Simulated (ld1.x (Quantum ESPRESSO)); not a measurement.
**Po: what ld1.x (Quantum ESPRESSO) 7.5 does with a changed input**

Command:

```bash
ld1.x < Po.in > Po.out
```

Input:

```
&input
   title='Po', zed=84., rel=1, dft='PBE', iswitch=3, latt=1,
   config='[Xe] 4f14 5d10 6s2 6p2',
   nld=3, rlderiv=1.95, eminld=-6.0, emaxld=5.0, deld=0.02
 /
 &inputp
   pseudotype=2, tm=.false., rho0=0.005, lloc=0,
   nlcc=.true., rcore=1.10,
   file_pseudopw='Po.UPF', file_wfcaegen='ae.wfc', file_wfcncgen='nc.wfc', file_beta='beta', file_chi='chi'
 /
3
6P  2  1   2.00   0.00  1.80  1.80  0.0
5D  3  2  10.00   0.00  1.55  1.55  0.0
6S  1  0   2.00   0.00  1.60  1.60  0.0
 &test
   configts(1)='5d10 6s2 6p2'
 /
```

This is an input that runs to its end, with one change: Latter correction switched on.

Question: How does the run end?

Answer: The program runs through. The occupied levels of the test differ from the all-electron ones by at most 0.00001 Ry (unchanged input: 0.00001 Ry). All-electron levels move: 5d -3.843 Ry (was -3.783), 6s -2.555 Ry (was -2.497), 6p -1.645 Ry (was -1.555).

```
     mesh =1283 r(mesh) =  98.90732 xmin = -7.00 dx = 0.01250

     n l     nl             e AE (Ry)        e PS (Ry)    De AE-PS (Ry)
     3 2     5D   1(10.00)       -3.84305       -3.84306        0.00001
     1 0     6S   1( 2.00)       -2.55539       -2.55540        0.00000
     2 1     6P   1( 2.00)       -1.64514       -1.64514        0.00000

     eps = 7.3E-15  iter = 12

     Etot =  -44383.668777 Ry,  -22191.834389 Ha, -603870.577058 eV
     Etotps =  -179.584647 Ry,     -89.792323 Ha,   -2443.373592 eV

     Ekin =      87.007393 Ry,      43.503696 Ha,    1183.795884 eV
     Encl =    -245.116317 Ry,    -122.558158 Ha,   -3334.977388 eV
     Ehrt =     121.058926 Ry,      60.529463 Ha,    1647.090600 eV
     Ecxc =     -36.756340 Ry,     -18.378170 Ha,    -500.095487 eV
     (Ecc =     -14.720713 Ry,      -7.360357 Ha,    -200.285507 eV)
     Epseu=    -105.778308 Ry,     -52.889154 Ha,   -1439.187201 eV

     ---------------------- End of pseudopotential test ----------------------
```

Run times: of two timed runs behind this, the shorter took 0.6 s of wall time and the longer 3.3 s, on one thread (processor not recorded).
